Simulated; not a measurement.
`C/C([SiH3])=C\N` + `N[SiH2]SS` → `N[SiH2]S[SiH3]` + `C/C(S)=C/N`  (formal exchange of groups at the Si–C bond)

Calculated with an electronic-structure code (gas phase, PBE0-D4/def2-TZVP geometries, no zero-point term in ΔE). CCSD(T)/CBS adds triple-zeta CCSD(T) − MP2 to the extrapolated MP2 energy (def2 sets, frozen cores). Double bonds are as drawn, so ΔE can hold a change between cis and trans. Functionals use def2-TZVPP. One conformer a species, not always the lowest.

| level | ΔE (kJ/mol) |
| --- | --- |
| PBE-D4 | -56.1 |
| ωB97X-V | -61.2 |

Q: What does CCSD(T)/CBS give? (An estimate is asked.)

A: the program gave: -60.4 kJ/mol. The listed levels differ from it by 4.3, -0.8 kJ/mol.

Largest T1 diagnostic among the species: 0.012.

From PBE to PBE0 (25 % exact exchange), in def2-TZVPP and without D4, ΔE moves by −4.6 kJ/mol.

CCSD(T)/CBS has its own doubt, a few kJ/mol and more with outer-core shells, so smaller differences from it don't rank the levels.

Wall time of a run on species here: PBE0-D4/def2-TZVP vibrational analysis, 2.7 min. It ran on 2 threads of Arm Neoverse V2. Shared host; development build.
